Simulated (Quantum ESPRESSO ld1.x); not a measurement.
The numbers below are computed, except where a source is named.
Mg8+, configuration [He] 2s2. Code: ld1.x of Quantum ESPRESSO 7.5. Model: Dirac Kohn-Sham, PW91, spin-unpolarised, spherical densities, point nucleus.

Normalised radial functions P(r) = r R(r) (large component), r in bohr:

r	2s1/2
0.005068	0.1215
0.006813	0.1597
0.009087	0.2068
0.01222	0.2672
0.01629	0.3383
0.02191	0.4231
0.02922	0.5129
0.03929	0.6026
0.05282	0.6707
0.07045	0.6875
0.09471	0.6142
0.1263	0.4139
0.1698	0.0503
0.2265	-0.4338
0.3046	-0.9607
0.4062	-1.3292
0.5461	-1.3742
0.7284	-1.0614
0.9793	-0.5760
1.306	-0.2103
1.756	-0.0418

2s1/2: eigenvalue -309.79 eV, 1 radial node at r = 0.176 bohr, <r> = 0.572 bohr, 90 % of the charge inside 0.876 bohr.

The run behind this took 0.6 s of wall time on one thread of Intel Xeon at 2.6 GHz. The host was shared, so the time is rough.
